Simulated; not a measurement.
Values are calculated unless marked as measured or tabulated.
Polarisability of the mendelevium ion Md3+, [Rn] 5f12, at imaginary frequency. Level of theory: scalar-relativistic Kohn-Sham, LB94 model potential, spin-polarised, spherical densities, finite nucleus; open shells are filled with parallel spins first (spin-orbit coupling, left out, can overturn this in heavy ions); Fermi nuclear charge, rms radius 5.89 fm (estimated from 0.836 A^(1/3) + 0.57 fm) (a radial shooting solver on a logarithmic mesh with Libxc functionals). Response by self-consistent Sternheimer equations with the Hartree and adiabatic LDA kernel, the relativistic mass of each level held fixed and spin-orbit coupling left out.

w (hartree),alpha1(iw) (bohr^3)
0.00266,6.380
0.0143,6.378
0.0360,6.372
0.0697,6.350
0.118,6.295
0.186,6.180
0.280,5.964
0.413,5.603
0.605,5.057
0.892,4.294
1.35,3.318
2.12,2.233
3.59,1.236
6.94,0.5019
17.5,0.1154

Static values: alpha1 = 6.380 bohr^3 (0.9454 angstrom^3; uncoupled 13.96). C6 = 44.49, triple-dipole C9 = 193.8 atomic units. One-pole (London) frequency 4 C6 / (3 alpha1^2) = 1.458 hartree, against 1.614 for minus the highest occupied eigenvalue.

The run behind this took 1.8 s of wall time on one thread (processor not recorded).
